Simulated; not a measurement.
The numbers below are computed, except where a source is named.
Pb28+, 54 electrons, occupied as [Kr] 4d10 4f8.

Level of theory: Dirac Kohn-Sham, LDA (Slater exchange, Perdew-Wang correlation), spin-unpolarised, spherical densities, point nucleus; open shells are shared between the two j in proportion to 2j + 1; speed of light set to 116.481 atomic units (0.85 times the physical value, a model run) (a radial shooting solver on a logarithmic mesh with Libxc functionals).

Energy parts (hartree):
part                       energy
total                 -21276.6319
kinetic                27134.7067
electron-nucleus      -54226.2495
Hartree                 6171.4562
exchange-correlation    -356.5452

Orbitals (lengths in bohr, moments of r in powers of bohr; <r^-3> diverges for s and p1/2; r(max) is where P^2 peaks):
orbital     occ.  eigenvalue (hartree)      <r^2>    r(max)  <r^-3>       <r^4>
1s1/2          2             -3440.218  0.0003166  0.008739       -   2.919e-07
2s1/2          2             -659.4667   0.004691   0.05334       -  0.00003976
2p1/2          2             -633.7264   0.003220   0.03767       -  0.00002274
2p3/2          4             -508.1810   0.004870   0.04901   25100  0.00004687
3s1/2          2             -183.6058    0.03114    0.1525       -    0.001480
3p1/2          2             -172.3598    0.02812    0.1414       -    0.001271
3p3/2          4             -144.0600    0.03704    0.1643    6124    0.002153
3d3/2          4             -126.8386    0.02816    0.1270    1065    0.001403
3d5/2          6             -121.4918    0.03050    0.1329   800.5    0.001621
4s1/2          2             -65.71262     0.1437    0.3412       -     0.02948
4p1/2          2             -60.86712     0.1439    0.3377       -     0.03022
4p3/2          4             -53.31920     0.1812    0.3810    1666     0.04734
4d3/2          4             -45.91266     0.1805    0.3690   274.2     0.04928
4d5/2          6             -44.59201     0.1915    0.3809   201.5     0.05517
4f5/2    3.42857             -35.27741     0.1779    0.3250   48.36     0.05302
4f7/2    4.57143             -34.94709     0.1825    0.3298   45.30     0.05555

The highest occupied level is 4f7/2 at -950.96 eV. The density falls to 0.001 e/bohr^3 at r = 1.23 bohr.

The calculation behind this took 0.14 s of wall time on one thread (processor not recorded).
